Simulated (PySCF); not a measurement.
Orbital gap (eV) of eight silicon and germanium compounds: PBE beside ωB97X, computed with PySCF for isolated molecules in the bases named; differences from unrounded values. The eight are the first of their class met in an unordered collection, after screening for sound electronic states; none was chosen by its value. Each molecule has one DFT geometry for both levels.

```json
[
 {"molecule": "N-dimethylsilylethanamine (C4H13NSi), SMILES N([SiH](C)C)CC", "basis": "def2-TZVP", "ωB97X": "11.67", "PBE": "5.21", "difference": "-6.46"},
 {"molecule": "C2H8OSi, SMILES [SiH2](C)OC", "basis": "def2-TZVP", "ωB97X": "13.07", "PBE": "6.27", "difference": "-6.79"},
 {"molecule": "C2H9FOSi2, SMILES C(C[SiH2][SiH2]F)O", "basis": "def2-TZVP", "ωB97X": "12.09", "PBE": "5.62", "difference": "-6.46"},
 {"molecule": "CH6Cl2Si2, SMILES [SiH3]C[SiH](Cl)Cl", "basis": "def2-TZVP", "ωB97X": "13.54", "PBE": "6.87", "difference": "-6.67"},
 {"molecule": "C3H9FSi2, SMILES F/C=C(\\C[SiH3])[SiH3]", "basis": "def2-TZVP", "ωB97X": "11.42", "PBE": "4.85", "difference": "-6.57"},
 {"molecule": "C2H9FSi2, SMILES C[Si@@H](F)C[SiH3]", "basis": "def2-TZVP", "ωB97X": "13.47", "PBE": "7.06", "difference": "-6.41"},
 {"molecule": "C₃H₇NSi, SMILES C1(C)=NC[SiH2]1", "basis": "def2-TZVP", "ωB97X": "10.89", "PBE": "3.80", "difference": "-7.09"},
 {"molecule": "CH9FOSi3, SMILES C[SiH2]O[Si@H](F)[SiH3]", "basis": "def2-TZVP", "ωB97X": "12.09", "PBE": "5.68", "difference": "-6.41"}
]
```

PBE lies below ωB97X in 8 and above it in 0 of the eight; the mean signed difference is -6.61 and the largest -7.09 eV.
